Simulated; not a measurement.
Values are calculated unless marked as measured or tabulated.
Species: the francium ion Fr18+. Configuration: [Xe] 4f14 5d1.

Code: a radial shooting solver on a logarithmic mesh with Libxc functionals. Model: Dirac Kohn-Sham, LB94 model potential, spin-unpolarised, spherical densities, finite nucleus; open shells fill j = l - 1/2 first; Fermi nuclear charge, rms radius 5.6951 fm.

Energy parts (hartree):
| part | energy |
|---|---|
| kinetic | 28910.9922 |
| electron-nucleus | -60897.4941 |
| Hartree | 8197.1280 |
(The LB94 potential has no energy functional, so no total or exchange-correlation energy is given.)

Orbitals (lengths in bohr, moments of r in powers of bohr; <r^-3> diverges for s and p1/2; r(max) is where P^2 peaks):
[
 {"orbital": "1s1/2", "occ.": "2", "eigenvalue (hartree)": "-3741.612", "r(max)": "0.008948", "<r^-3>": "-", "<r>": "0.01479", "small-component weight": "1.12e-01"},
 {"orbital": "2s1/2", "occ.": "2", "eigenvalue (hartree)": "-696.5574", "r(max)": "0.05271", "<r^-3>": "-", "<r>": "0.06138", "small-component weight": "2.61e-02"},
 {"orbital": "2p1/2", "occ.": "2", "eigenvalue (hartree)": "-671.9591", "r(max)": "0.03807", "<r^-3>": "-", "<r>": "0.04998", "small-component weight": "2.63e-02"},
 {"orbital": "2p3/2", "occ.": "4", "eigenvalue (hartree)": "-564.2555", "r(max)": "0.04641", "<r^-3>": "29040", "<r>": "0.05955", "small-component weight": "2.27e-02"},
 {"orbital": "3s1/2", "occ.": "2", "eigenvalue (hartree)": "-182.8325", "r(max)": "0.1485", "<r^-3>": "-", "<r>": "0.1596", "small-component weight": "8.89e-03"},
 {"orbital": "3p1/2", "occ.": "2", "eigenvalue (hartree)": "-171.4526", "r(max)": "0.1378", "<r^-3>": "-", "<r>": "0.1502", "small-component weight": "8.86e-03"},
 {"orbital": "3p3/2", "occ.": "4", "eigenvalue (hartree)": "-147.0119", "r(max)": "0.1544", "<r^-3>": "7034", "<r>": "0.1675", "small-component weight": "7.81e-03"},
 {"orbital": "3d3/2", "occ.": "4", "eigenvalue (hartree)": "-128.3204", "r(max)": "0.1192", "<r^-3>": "1247", "<r>": "0.1448", "small-component weight": "7.71e-03"},
 {"orbital": "3d5/2", "occ.": "6", "eigenvalue (hartree)": "-123.2128", "r(max)": "0.1237", "<r^-3>": "988.6", "<r>": "0.1500", "small-component weight": "7.44e-03"},
 {"orbital": "4s1/2", "occ.": "2", "eigenvalue (hartree)": "-54.83346", "r(max)": "0.3318", "<r^-3>": "-", "<r>": "0.3494", "small-component weight": "3.14e-03"},
 {"orbital": "4p1/2", "occ.": "2", "eigenvalue (hartree)": "-49.77111", "r(max)": "0.3281", "<r^-3>": "-", "<r>": "0.3484", "small-component weight": "3.06e-03"},
 {"orbital": "4p3/2", "occ.": "4", "eigenvalue (hartree)": "-43.58572", "r(max)": "0.3612", "<r^-3>": "1790", "<r>": "0.3836", "small-component weight": "2.65e-03"},
 {"orbital": "4d3/2", "occ.": "4", "eigenvalue (hartree)": "-35.31540", "r(max)": "0.3501", "<r^-3>": "295.6", "<r>": "0.3825", "small-component weight": "2.46e-03"},
 {"orbital": "4d5/2", "occ.": "6", "eigenvalue (hartree)": "-34.15418", "r(max)": "0.3598", "<r^-3>": "228.4", "<r>": "0.3932", "small-component weight": "2.36e-03"},
 {"orbital": "4f5/2", "occ.": "6", "eigenvalue (hartree)": "-23.33843", "r(max)": "0.3095", "<r^-3>": "54.82", "<r>": "0.3868", "small-component weight": "2.04e-03"},
 {"orbital": "4f7/2", "occ.": "8", "eigenvalue (hartree)": "-23.04631", "r(max)": "0.3140", "<r^-3>": "51.68", "<r>": "0.3921", "small-component weight": "2.00e-03"},
 {"orbital": "5s1/2", "occ.": "2", "eigenvalue (hartree)": "-21.51222", "r(max)": "0.6882", "<r^-3>": "-", "<r>": "0.7157", "small-component weight": "1.06e-03"},
 {"orbital": "5p1/2", "occ.": "2", "eigenvalue (hartree)": "-19.53594", "r(max)": "0.7083", "<r^-3>": "-", "<r>": "0.7410", "small-component weight": "9.89e-04"},
 {"orbital": "5p3/2", "occ.": "4", "eigenvalue (hartree)": "-17.94260", "r(max)": "0.7723", "<r^-3>": "468.4", "<r>": "0.8035", "small-component weight": "8.71e-04"},
 {"orbital": "5d3/2", "occ.": "1", "eigenvalue (hartree)": "-14.87719", "r(max)": "0.8266", "<r^-3>": "70.22", "<r>": "0.8683", "small-component weight": "7.47e-04"},
 {"orbital": "5d5/2", "occ.": "0", "eigenvalue (hartree)": "-14.60221", "r(max)": "0.8454", "<r^-3>": "54.69", "<r>": "0.8862", "small-component weight": "7.23e-04"}
]

The highest occupied level is 5d3/2 at -404.83 eV. The density falls to 0.001 e/bohr^3 at r = 1.82 bohr. The electron density at the nucleus is 4.09e+06 e/bohr^3. For comparison, the ionisation energy in NIST's Atomic Spectra Database is 400 eV (theoretical). In exact Kohn-Sham theory the highest level is minus the ionisation energy, but local and semilocal functionals leave it too shallow, through self-interaction and a potential that decays too fast; potentials with the right tail come closer.

Beside tabulated values, note that spin-unpolarised runs miss the spin-polarisation part of the exchange energy of open shells.

The run behind this took 0.24 s of wall time on one thread (processor not recorded).
